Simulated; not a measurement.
Reactions of CH5NSSi (`S[SiH]1CN1`).

Calculated with an electronic-structure code (gas phase, PBE0-D4/def2-TZVP geometries, no zero-point term in ΔE). CCSD(T)/CBS is the MP2 limit (def2-TZVPP, def2-QZVPP) plus CCSD(T) − MP2 in def2-TZVPP, frozen cores. This one scheme is used for every species. Functionals use def2-TZVPP. For Ge outer-core shells are correlated without core-valence functions, which leaves a few kJ/mol of doubt a bond. Scalar relativity is left out up to krypton. Each species was taken in one conformer, which may not be the lowest.

```csv
reaction,ωB97X-V (kcal/mol),HF/CBS(def2) (kcal/mol)
`S[SiH]1CN1` + GeH₄ → `[GeH3][SiH]1CN1` + H₂S,11.7,14.0
`S[SiH]1CN1` + `C=C(O)CS` → `SC[SiH]1CN1` + `C=C(O)S`,19.7,23.0
`S[SiH]1CN1` + `C[N](C)[AlH][Cl]` → `Cl[SiH]1CN1` + `C[N](C)[AlH][SH]`,5.3,5.7
`S[SiH]1CN1` + `CCN` → `C[SiH]1CN1` + `NCS`,18.1,19.3
`S[SiH]1CN1` + `C=[C]([AlH2])[GeH3]` → `[GeH3][SiH]1CN1` + `C=[C]([AlH2])S`,16.0,19.7
`S[SiH]1CN1` + `C=CC(C)CC` → `C=C[SiH]1CN1` + `CCC(C)S`,19.5,20.5
`S[SiH]1CN1` + `F[SiH3]` → `F[SiH]1CN1` + `[SiH3]S`,-0.1,-0.1
`S[SiH]1CN1` + `COC(N)O` → `N[SiH]1CN1` + `COC(O)S`,5.8,5.4
```

Q: Give the CCSD(T)/CBS values in the same order. (An estimate is asked.)

A: The calculation gave: 10.9, 19.6, 5.3, 18.4, 16.6, 19.3, 0.7, 5.2 kcal/mol.

Largest T1 diagnostic: 0.013, for `[GeH3][SiH]1CN1`.

Wall times of runs on species here (3 to 18 atoms): PBE0-D4/def2-TZVPP single point (24 runs), 0.25 to 16 s each on 2 to 4 threads, plus one NVIDIA H100 GPU for 2 of the runs; PBE0-D4/def2-TZVP vibrational analysis (15 runs), 2.9 s to 4.3 min each on 2 to 4 threads. They ran on various AMD EPYC, Arm Neoverse and Intel Xeon processors (where recorded). Some hosts and some GPUs were shared with other jobs. The program was a development build.
